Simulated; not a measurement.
`[CH3][In]([NH2])[TeH]` + HBr → `[CH3][In]([NH2])[Br]` + H₂Te at 600 K and 1 bar (ligand exchange at the In–Te bond).

Gas-phase electronic energies from the program, PBE0-D4/def2-TZVP geometries. CCSD(T)/CBS is the MP2 limit (def2-TZVPP, def2-QZVPP) plus CCSD(T) − MP2 in def2-TZVPP, frozen cores. def2 core potentials past Kr. For Br, In, Te outer-core shells are correlated without core-valence functions, which leaves a few kJ/mol of doubt a bond. Scalar relativity is left out up to krypton. Each species was taken in one conformer, which may not be the lowest.

```
                species  CCSD(T)/CBS energy (Eh)  H − E (kJ/mol)  S (J/(mol·K))
`[CH3][In]([NH2])[TeH]`               -553.95599           245.0          506.0
                    HBr              -2573.91920            33.5          219.1
 `[CH3][In]([NH2])[Br]`              -2858.97077           221.8          470.4
                   H₂Te               -268.91024            52.9          255.0
```

H − E and S are ideal-gas, rigid-rotor, harmonic terms from PBE0-D4/def2-TZVP, for one conformer and one mirror image of each species. 1 Eh = 2625.50 kJ/mol, R = 8.31446 J/(mol·K).

Task: By hand: ΔE, ΔH, ΔS and ΔG.

Result: ΔE = (-2858.97077) + (-268.91024) − (-553.95599) − (-2573.91920) = -0.00582 Eh = -15.3 kJ/mol. Δ(H − E) = 221.8 + 52.9 − 245.0 − 33.5 = -3.8, so ΔH = -19.1 kJ/mol. ΔS = 470.4 + 255.0 − 506.0 − 219.1 = 0.3 J/(mol·K). ΔG = -19.1 − 600 × (0.3)/1000 = -19.3 kJ/mol.

Task: By hand: the equilibrium constant, and the temperature at which ΔG would vanish if ΔH and ΔS stayed fixed.

Result: log₁₀ K = −ΔG/(RT ln 10) = 1.7. ΔH and −TΔS have one sign here, so there is no such temperature.

The number of gas molecules stays the same, so ΔS is small and ΔH decides. A doubt of 5 kJ/mol in ΔE shifts log₁₀ K by 0.4 here. Other conformers and mirror images would add mixing entropy, several J/(mol·K) or more a flexible species. Modes under 60 cm⁻¹, often nearly free rotors, make the harmonic entropy too high. These are equilibria of isolated gas molecules and say nothing of rates. Largest T1 diagnostic: 0.013 (customary marks: 0.02 for closed shells, 0.045 for open ones).

ΔS is within the doubt of such terms, so its sign, and with it that verdict, could turn.

Wall-clock times of runs on species here (2 to 10 atoms): PBE0-D4/def2-TZVPP single point (4 runs), 0.25 to 9 s each on 2 to 4 threads; CCSD(T)/def2-TZVPP single point (4 runs), 0.75 to 52 s each on 2 to 4 threads, plus one NVIDIA H100 GPU for one of the runs; MP2/def2-QZVPP single point (2 runs), 12 to 13 s each on 2 to 4 threads, plus one NVIDIA H100 GPU for one of the runs; PBE0-D4/def2-TZVP vibrational analysis (4 runs), 1.5 s to 2.3 min each on 2 to 4 threads, plus one NVIDIA H100 GPU for one of the runs. They ran on AMD EPYC 7R13 or Intel Xeon 6975P-C (where recorded). Some hosts and some GPUs were shared with other jobs. The program was a development build.
